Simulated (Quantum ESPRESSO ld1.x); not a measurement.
Input (ld1.x (Quantum ESPRESSO 7.5)):

```
 &input
    zed=85.0,
    iswitch=1,
    rel=1,
    lsd=1,
    dft='SLA-VWN',
    config='[Kr] 4d10 4f14 5p6 5d4 6s2',
    verbosity='high',
    prefix='ld1',
    max_out_wfc=37,
    file_charge='ld1.rho',
 /
```

Command: `OMP_NUM_THREADS=1 ld1.x < ld1.in > ld1.out`

It prints:

```
     Program LD1 v.7.5 starts

     --------------------------- All-electron run ----------------------------

     scalar relativistic calculation

     atomic number is 85.00
     dft =SLA-VWN   lsd =1 sic =0 latt =0  beta=0.20 tr2=1.0E-14
     Exchange-correlation= SLA-VWN
                           (   1   2   0   0   0   0   0)
     mesh =2131 r(mesh) =  99.22091 a.u. xmin = -8.00 dx = 0.00800
     1 Ry =  13.60569312 eV, c = 137.03599908

     n l     nl                  e(Ry)          e(Ha)          e(eV)
     1 0     1S 1( 1.00)   -7066.242959305   -3533.121479653 -96141.1332368
     2 0     2S 1( 1.00)   -1297.259422104    -648.629711052 -17650.1135981
     2 1     2P 1( 3.00)   -1106.342470928    -553.171235464 -15052.5561484
     3 0     3S 1( 1.00)    -331.072085763    -165.536042881  -4504.4652005
     3 1     3P 1( 3.00)    -276.928541664    -138.464270832  -3767.8047549
     4 0     4S 1( 1.00)     -92.442409298     -46.221204649  -1257.7430525
     4 1     4P 1( 3.00)     -74.670512884     -37.335256442  -1015.9440836
     3 2     3D 1( 5.00)    -224.292508964    -112.146254482  -3051.6550468
     4 2     4D 1( 5.00)     -54.922303442     -27.461151721   -747.2560062
     4 3     4F 1( 7.00)     -33.287756972     -16.643878486   -452.9030061
     5 1     5P 1( 3.00)     -26.065106333     -13.032553166   -354.6338380
     5 2     5D 1( 4.00)     -19.554313567      -9.777156783   -266.0499896
     6 0     6S 1( 1.00)     -14.959433772      -7.479716886   -203.5334652
     1 0     1S 2( 1.00)   -7066.240446340   -3533.120223170 -96141.0990462
     2 0     2S 2( 1.00)   -1297.203876971    -648.601938485 -17649.3578680
     2 1     2P 2( 3.00)   -1106.294519317    -553.147259658 -15051.9037335
     3 0     3S 2( 1.00)    -331.041320949    -165.520660474  -4504.0466239
     3 1     3P 2( 3.00)    -276.896191744    -138.448095872  -3767.3646118
     4 0     4S 2( 1.00)     -92.384782295     -46.192391148  -1256.9589971
     4 1     4P 2( 3.00)     -74.611385731     -37.305692865  -1015.1396177
     3 2     3D 2( 5.00)    -224.248169550    -112.124084775  -3051.0517783
     4 2     4D 2( 5.00)     -54.852538940     -27.426269470   -746.3068118
     4 3     4F 2( 7.00)     -33.207472490     -16.603736245   -451.8106801
     5 1     5P 2( 3.00)     -25.734919112     -12.867459556   -350.1414120
     5 2     5D 2( 0.00)     -19.218866763      -9.609433382   -261.4860033
     6 0     6S 2( 1.00)     -14.791325516      -7.395662758   -201.2462359

     final scf error:  4.8E-15 reached in  23 iterations

     Etot =  -45575.599755 Ry,  -22787.799878 Ha, -620087.624164 eV
     Total magnetization:    4.00 Bohr mag.

     Ekin =   52103.296365 Ry,   26051.648182 Ha,  708901.461033 eV
     Encl = -112890.358776 Ry,  -56445.179388 Ha,-1535951.578047 eV
     Eh   =   15989.276743 Ry,    7994.638371 Ha,  217545.192620 eV
     Exc  =    -777.814087 Ry,    -388.907043 Ha,  -10582.699771 eV

     normalization and overlap integrals

     s(1S/1S) =  1.000000  <r> =   0.0153  <r2> =    0.0003  r(max) =   0.0093
     s(1S/2S) = -0.044525
     s(1S/3S) = -0.019527
     s(1S/4S) = -0.009805
     s(1S/6S) = -0.002787
     s(2S/2S) =  1.000000  <r> =   0.0643  <r2> =    0.0049  r(max) =   0.0542
     s(2S/3S) = -0.012694
     s(2S/4S) = -0.006066
     s(2S/6S) = -0.001700
     s(2P/2P) =  1.000000  <r> =   0.0588  <r2> =    0.0042  r(max) =   0.0455
     s(2P/3P) = -0.009774
     s(2P/4P) = -0.004440
     s(2P/5P) = -0.002126
     s(3S/3S) =  1.000000  <r> =   0.1659  <r2> =    0.0315  r(max) =   0.1534
     s(3S/4S) = -0.004465
     s(3S/6S) = -0.001194
     s(3P/3P) =  1.000000  <r> =   0.1685  <r2> =    0.0329  r(max) =   0.1546
     s(3P/4P) = -0.003717
     s(3P/5P) = -0.001713
     s(4S/4S) =  1.000000  <r> =   0.3628  <r2> =    0.1485  r(max) =   0.3442
     s(4S/6S) = -0.000832
     s(4P/4P) =  1.000000  <r> =   0.3877  <r2> =    0.1706  r(max) =   0.3640
     s(4P/5P) = -0.001252
     s(3D/3D) =  1.000000  <r> =   0.1528  <r2> =    0.0273  r(max) =   0.1256
     s(3D/4D) = -0.002732
     s(3D/5D) = -0.001166
     s(4D/4D) =  1.000000  <r> =   0.4046  <r2> =    0.1885  r(max) =   0.3669
     s(4D/5D) = -0.000941
     s(4F/4F) =  1.000000  <r> =   0.4116  <r2> =    0.1998  r(max) =   0.3254
     s(5P/5P) =  1.000000  <r> =   0.8364  <r2> =    0.7815  r(max) =   0.7908
     s(5D/5D) =  1.000000  <r> =   0.9520  <r2> =    1.0185  r(max) =   0.8917
     s(6S/6S) =  1.000000  <r> =   1.4127  <r2> =    2.2117  r(max) =   1.3956
     s(1S/1S) =  1.000000  <r> =   0.0153  <r2> =    0.0003  r(max) =   0.0093
     s(1S/2S) = -0.044526
     s(1S/3S) = -0.019527
     s(1S/4S) = -0.009804
     s(1S/6S) = -0.002746
     s(2S/2S) =  1.000000  <r> =   0.0643  <r2> =    0.0049  r(max) =   0.0542
     s(2S/3S) = -0.012694
     s(2S/4S) = -0.006066
     s(2S/6S) = -0.001675
     s(2P/2P) =  1.000000  <r> =   0.0588  <r2> =    0.0042  r(max) =   0.0455
     s(2P/3P) = -0.009774
     s(2P/4P) = -0.004441
     s(2P/5P) = -0.002134
     s(3S/3S) =  1.000000  <r> =   0.1659  <r2> =    0.0315  r(max) =   0.1534
     s(3S/4S) = -0.004465
     s(3S/6S) = -0.001176
     s(3P/3P) =  1.000000  <r> =   0.1685  <r2> =    0.0329  r(max) =   0.1546
     s(3P/4P) = -0.003717
     s(3P/5P) = -0.001720
     s(4S/4S) =  1.000000  <r> =   0.3628  <r2> =    0.1484  r(max) =   0.3442
     s(4S/6S) = -0.000820
     s(4P/4P) =  1.000000  <r> =   0.3875  <r2> =    0.1705  r(max) =   0.3640
     s(4P/5P) = -0.001257
     s(3D/3D) =  1.000000  <r> =   0.1528  <r2> =    0.0273  r(max) =   0.1256
     s(3D/4D) = -0.002734
     s(3D/5D) = -0.001165
     s(4D/4D) =  1.000000  <r> =   0.4042  <r2> =    0.1881  r(max) =   0.3669
     s(4D/5D) = -0.000941
     s(4F/4F) =  1.000000  <r> =   0.4105  <r2> =    0.1986  r(max) =   0.3254
     s(5P/5P) =  1.000000  <r> =   0.8353  <r2> =    0.7802  r(max) =   0.7908
     s(5D/5D) =  1.000000  <r> =   0.9543  <r2> =    1.0245  r(max) =   0.8917
     s(6S/6S) =  1.000000  <r> =   1.4246  <r2> =    2.2470  r(max) =   1.4068

     ------------------------ End of All-electron run ------------------------
```

Run on one thread of a shared host, so times are rough (Intel(R) Xeon(R) Processor @ 2.60GHz): 0.75 s of CPU time, 0.84 s wall, 23 iterations on 2131 mesh points.
